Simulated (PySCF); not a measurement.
## The 8-electron isoelectronic series, spin-free X2C

All values are computed (PySCF 2.14, energy differences of UHF-based or UKS calculations, no spin-orbit coupling). Each ion has its own even-tempered basis scaled to its charge (17s11p5d4f for the first); frozen: nothing. Ionisation energies in eV.

```json
{"ion": "I⁴⁵⁺", "configuration": "[He] 2s2 2p4 (3P)", "UHF": "7886.2", "MP2 (all electrons)": "7887.7", "NIST (with spin-orbit, Breit and QED)": "7811 ± 4 (t)"}
{"ion": "La⁴⁹⁺", "configuration": "[He] 2s2 2p4 (3P)", "UHF": "9296.1", "MP2 (all electrons)": "9297.7", "NIST (with spin-orbit, Breit and QED)": "9184 ± 4 (t)"}
{"ion": "Ce⁵⁰⁺", "configuration": "[He] 2s2 2p4 (3P)", "UHF": "9667.8", "MP2 (all electrons)": "9669.4", "NIST (with spin-orbit, Breit and QED)": "9545 ± 4 (t)"}
{"ion": "Hg⁷²⁺", "configuration": "[He] 2s2 2p4 (3P)", "UHF": "19901.0", "MP2 (all electrons)": "19902.8", "NIST (with spin-orbit, Breit and QED)": "19310 ± 70 (t)"}
{"ion": "Es⁹¹⁺", "configuration": "[He] 2s2 2p4 (3P)", "UHF": "32239.9", "MP2 (all electrons)": "32241.8", "NIST (with spin-orbit, Breit and QED)": "30700 ± 300 (t)"}
```

(1) Interpolate the row of Eu⁵⁵⁺.

Each ion has its own basis, which adds noise of up to about 0.1 % along the series.

NIST values marked (s) are semi-empirical, (t) theoretical. Open shells are high-spin determinants of the terms that Hund's rules give; for the heavier ions, far from LS coupling, these are not the ground levels.

Spin-orbit coupling of the open shells is absent from the calculated values and included in NIST's; it grows fast with Z.

Results:

(1) configuration [He] 2s2 2p4 (3P); UHF 11644.3; MP2 (all electrons) 11645.9; NIST (with spin-orbit, Breit and QED) 11457 ± 5 (t).
